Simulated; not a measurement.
Consider the redistribution: `C[O][InH][Br]` + `C[O][AlH2]` → `C[O][InH][O]C` + `[AlH2][Br]`.

Program: an electronic-structure code. Geometries: PBE0-D4/def2-TZVP. ΔE: electronic, gas phase. CBS: MP2 limit from def2 TZ/QZ plus the TZ coupled-cluster correction, frozen cores. DFT in def2-TZVPP. HSE06 is defined as in plane-wave codes. def2 core potentials past Kr. For Br, In outer-core shells are correlated without core-valence functions, which leaves a few kJ/mol of doubt a bond. Scalar relativity is left out up to krypton. One conformer a species, not always the lowest.

`C[O][InH][Br]`:

```xyz
8

C    -0.878   -0.373   -0.916
O     0.399   -0.725   -0.446
In    1.336    0.183    1.022
Br   -0.029    2.027    1.939
H    -1.326    0.472   -0.378
H    -0.821   -0.105   -1.977
H    -1.556   -1.230   -0.820
H     2.874   -0.249    1.577
```

`C[O][AlH2]`:

Cartesian coordinates in Å:
```
C -1.173 0.118 -0.448
O 0.065 -0.523 -0.365
Al 1.481 -0.232 0.503
H -1.369 0.424 -1.481
H -1.230 1.011 0.188
H -1.972 -0.566 -0.144
H 1.536 1.020 1.474
H 2.662 -1.252 0.274
```

`C[O][InH][O]C`:

Cartesian coordinates in Å:
```
C -1.740 1.513 0.848
O -1.684 0.198 1.345
In -0.341 -1.097 0.722
O 0.797 -0.155 -0.597
C 1.877 -0.736 -1.273
H -2.662 1.660 0.271
H -0.894 1.774 0.201
H -1.755 2.220 1.687
H -0.170 -2.705 1.217
H 1.700 -0.724 -2.356
H 2.076 -1.780 -0.987
H 2.795 -0.167 -1.080
```

`[AlH2][Br]`:

Cartesian coordinates in Å:
```
Al -0.165 0.105 -0.040
Br 1.701 -1.083 0.408
H 0.017 1.542 -0.659
H -1.552 -0.565 0.291
```

```
       level  ΔE (eV)
      PBE-D4     0.89
      B97M-V     0.96
       HSE06     0.94
MP2/def2-SVP     0.94
```

Q: What does CCSD(T)/CBS give? (Estimate.)

A: the program gave: +0.89 eV. The listed levels differ from it by 0.00, 0.07, 0.05, 0.05 eV.

Largest T1 diagnostic among the species: 0.017.

From PBE to PBE0 (25 % exact exchange), in def2-TZVPP and without D4, ΔE moves by +0.05 eV. At CCSD(T), def2-SVP lies +0.04 eV from the extrapolated value and def2-TZVPP +0.02 eV. In def2-TZVPP, CCSD(T) changes the Hartree–Fock value by −0.15 eV (the triples alone add −0.03 eV) and MP2 changes it by −0.14 eV.

CCSD(T)/CBS has its own doubt, a few kJ/mol and more with outer-core shells, so smaller differences from it don't rank the levels.

Wall-clock times of runs on species here (4 to 12 atoms): PBE-D4/def2-TZVPP single point (4 runs), 0.85 to 3.1 s each; PBE0-D4/def2-TZVPP single point (4 runs), 0.9 to 3.5 s each; CCSD(T)/def2-SVP single point (4 runs), 0.55 to 13 s each; PBE0-D4/def2-TZVP relaxation (4 runs), 7 s to 2.6 min each; CCSD(T)/def2-TZVPP single point (4 runs), 10 s to 6.9 min each; PBE0-D4/def2-TZVP vibrational analysis (4 runs), 27 s to 3.9 min each. They ran on 2 to 4 threads of various AMD EPYC and Arm Neoverse processors (where recorded). Some hosts were shared, and the program was a development build.
